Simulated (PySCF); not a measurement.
C₂H₇ClSn, singlet, geometry from GFN2-xTB (such geometries of metal compounds can be far from the true shape) (all electrons, no relativity).

PySCF was given this input:
```python
from pyscf import gto, scf, mcscf
import numpy

mol = gto.Mole()
mol.atom = '''
    Sn   -0.08558302   -0.13301146    0.34518223
    C     1.72413835   -1.35735070    0.28630588
    C    -1.87499057   -1.06856799   -0.49230701
    Cl    0.35248767    1.70933556   -0.98980790
    H    -0.37507304    0.49995332    1.91877512
    H     1.60046315   -2.24597458    0.89314288
    H     2.57030099   -0.78864373    0.65374048
    H     1.91264953   -1.64744074   -0.74180528
    H    -2.67828126   -0.34357668   -0.55052826
    H    -2.19122673   -1.90293093    0.12175080
    H    -1.64685857   -1.42400571   -1.49144591
'''
mol.basis = 'sto-3g'
mol.verbose = 4
mol.build()

mf = scf.RHF(mol)
mf.kernel()
mc = mcscf.CASSCF(mf, 5, 6)
mc.fix_spin_(ss=0.0)
mc.kernel()
occ = numpy.linalg.eigvalsh(mc.fcisolver.make_rdm1(mc.ci, mc.ncas, mc.nelecas))[::-1]
ss = mc.fcisolver.spin_square(mc.ci, mc.ncas, mc.nelecas)[0]
print('natural occupations', occ.round(4), ' <S^2>', round(ss, 4))
```

What is the computed natural occupations of the active orbitals (CASSCF(6,5)/STO-3G (PySCF))?

2.00, 1.99, 1.97, 0.03, 0.01

What is the computed SCF-reference Mulliken (on the basis functions themselves) charges in atom order (CASSCF(6,5)/STO-3G)?

Sn1 1.05, C2 -0.36, C3 -0.36, Cl4 -0.47, H5 -0.17, H6 0.05, H7 0.06, H8 0.06, H9 0.06, H10 0.05, H11 0.05

What SCF-reference HOMO energy does CASSCF(6,5)/STO-3G give?

-9.12 eV

Estimate the SCF-reference HOMO-LUMO gap that CASSCF(6,5)/STO-3G returns for this input.

17.69 eV

Give the SCF-reference dipole moment at the level CASSCF(6,5)/STO-3G.

3.61 D

Roughly what does it cost on one core?

about 11 core-seconds (a rough figure).
